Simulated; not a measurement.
Problem. Coherent X-ray form factor from a spherical all-electron density. Method: scalar-relativistic Kohn-Sham, PBE, spin-polarised, spherical densities, finite nucleus; Fermi nuclear charge, rms radius of each element as measured or else 0.836 A^(1/3) + 0.57 fm; computed with a radial shooting solver on a logarithmic mesh with Libxc functionals.

| sin(theta)/lambda (1/angstrom) | f0 (electrons) |
|---|---|
| 0.05 | 82.126 |
| 0.1 | 79.712 |
| 0.15 | 76.262 |
| 0.2 | 72.334 |
| 0.25 | 68.349 |
| 0.3 | 64.531 |
| 0.4 | 57.641 |
| 0.5 | 51.695 |
| 0.6 | 46.583 |
| 0.8 | 38.481 |
| 1 | 32.342 |
| 1.25 | 26.276 |
| 1.5 | 21.625 |
| 2 | 16.057 |

The species is in the configuration that NIST lists as its ground one. Which atom or ion scatters so?

Solution. The radon ion Rn3+, [Hg] 6p3. Extrapolating in s^2 from the first two rows gives f0(0) = 82.9, near the electron count 83; among species with that count, the fall with angle is slower the higher Z, and the table is that of Z = 86; from so few rows the species is fixed only to a neighbour or two.

Cost: the run behind this took 0.3 s on one thread (processor not recorded).
